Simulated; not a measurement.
All values below come from an electronic-structure code with frozen-core CCSD(T)/cc-pVTZ // PBE0-D4/def2-TZVP.

Input:
```yaml
crystal:
  periodic: [false, false, false]
  atoms:
    - { symbol: C, position_ang: [1.381986, 0.02276, 0.03391] }
    - { symbol: C, position_ang: [0.707804, -1.191839, 0.038411] }
    - { symbol: C, position_ang: [-0.666383, -1.190742, 0.004278] }
    - { symbol: N, position_ang: [-1.321728, -0.021768, -0.032431] }
    - { symbol: C, position_ang: [-0.704198, 1.168169, -0.037908] }
    - { symbol: C, position_ang: [0.669229, 1.214519, -0.004623] }
    - { symbol: H, position_ang: [2.465263, 0.040601, 0.06049] }
    - { symbol: H, position_ang: [1.238675, -2.133968, 0.068063] }
    - { symbol: H, position_ang: [-1.269569, -2.088953, 0.00501] }
    - { symbol: H, position_ang: [-2.334845, -0.038453, -0.057289] }
    - { symbol: H, position_ang: [-1.335855, 2.046043, -0.068938] }
    - { symbol: H, position_ang: [1.169621, 2.173632, -0.008971] }
basis:
  gaussian: { orbitals: cc-pVTZ }
correlation:
  method: ccsd_t
total_charge: 1
```

Output:

```
Functional definition: HF
1522 factors; integrals over basis functions are off by at most 1.2e-3 eV
mean field evaluation 1: about -6720.0174 eV, gradient 4.5e1 eV
mean field evaluation 2: about -6720.4562 eV, gradient 4.4e1 eV
mean field evaluation 4: about -6725.3453 eV, gradient 4.1e0 eV
mean field evaluation 8: about -6725.4003 eV, gradient 2.5e-1 eV
mean field evaluation 16: about -6720.0190 eV, gradient 4.5e1 eV
mean field -6725.40073103 eV, -247.1539182249 hartree, gradient 1.2e-6 eV, S^2 0.000000; 0 other end points of the search recorded, 0 dependent functions left out
6 core orbitals not correlated
reference -6725.40073103 eV, -247.1539182249 hartree; 15, 15 occupied and 243, 243 virtual orbitals, 1522 factors
second order -26.42419273 eV of doubles, -0.00000000 eV of singles
cycle   1  -26.22820890 eV  change    2.0e-1 eV  update   1.2e-1
cycle   2  -26.93332462 eV  change   -7.1e-1 eV  update   3.7e-2
cycle   3  -27.08350666 eV  change   -1.5e-1 eV  update   1.8e-2
cycle   4  -27.07119309 eV  change    1.2e-2 eV  update   5.3e-3
cycle   5  -27.07178723 eV  change   -5.9e-4 eV  update   3.4e-3
cycle   6  -27.07325393 eV  change   -1.5e-3 eV  update   1.0e-3
cycle   7  -27.07272231 eV  change    5.3e-4 eV  update   4.8e-4
cycle   8  -27.07262279 eV  change    1.0e-4 eV  update   1.3e-4
cycle   9  -27.07265889 eV  change   -3.6e-5 eV  update   4.7e-5
cycle  10  -27.07264449 eV  change    1.4e-5 eV  update   1.2e-5
perturbative correction -1.40263470 eV, -0.0515458745 hartree
Total energy: -6753.87601022 eV, -248.2003654341 hartree
```

Cost: very roughly 60 core-seconds.
